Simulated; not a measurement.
Reactions of CH$_{5}$ClN$_{2}$Si (`N[Si]1(Cl)CN1`).

Program: an electronic-structure code. Geometries: PBE0-D4/def2-TZVP. ΔE: electronic, gas phase. CCSD(T)/CBS adds triple-zeta CCSD(T) − MP2 to the extrapolated MP2 energy (def2 sets, frozen cores). This one scheme is used for every species, atoms too. For atomizations the MP2-based limit and the directly extrapolated one differ by several kJ/mol either way, and by 10 to 25 for some Ge, Se and Sn compounds, so smaller differences from it don't rank the levels. No spin–orbit coupling; open shells (•) take unrestricted orbitals. Spin–orbit coupling would lower the free atoms: a little for C, Cl, Si. Each species was taken in one conformer, which may not be the lowest.

```tsv
reaction	HF/CBS(def2) (eV)
`N[Si]1(Cl)CN1` + H₂ → `N[SiH]1CN1` + HCl	0.75
`N[Si]1(Cl)CN1` + CH₄ → `C[Si]1(Cl)CN1` + NH₃	0.81
`N[Si]1(Cl)CN1` + H₂ → `Cl[SiH]1CN1` + NH₃	0.40
`N[Si]1(Cl)CN1` + H₂O → `N[Si]1(O)CN1` + HCl	-0.05
`N[Si]1(Cl)CN1` → C• + Cl• + 5 H• + 2 N• + Si•	25.51
`N[Si]1(Cl)CN1` + H₂O → `O[Si]1(Cl)CN1` + NH₃	-0.39
`N[Si]1(Cl)CN1` + H–F → `N[Si]1(F)CN1` + HCl	-0.60
`N[Si]1(Cl)CN1` → `N=C(N)[SiH2]Cl`	0.52
`N[Si]1(Cl)CN1` + SiH₄ → `[SiH3][Si]1(Cl)CN1` + NH₃	0.89
`N[Si]1(Cl)CN1` → `N/C(Cl)=N/[SiH3]`	1.24
```

**Question.** Give the CCSD(T)/CBS values in the same order. (An estimate is asked.)

**Answer.** The program gave: 0.89, 0.67, 0.50, 0.05, 37.39, -0.32, -0.39, 0.70, 0.63, 1.45 eV.

Largest T1 diagnostic: 0.013, for `N/C(Cl)=N/[SiH3]`.

Wall times of runs on species here (2 to 11 atoms): PBE0-D4/def2-TZVP vibrational analysis (13 runs), 0.15 s to 2.9 min each; PBE0-D4/def2-TZVP relaxation (17 runs), 0.15 s to 2 min each. They ran on 2 to 4 threads of various AMD EPYC, Arm Neoverse and Intel Xeon processors (where recorded). Some hosts were shared, and the program was a development build.
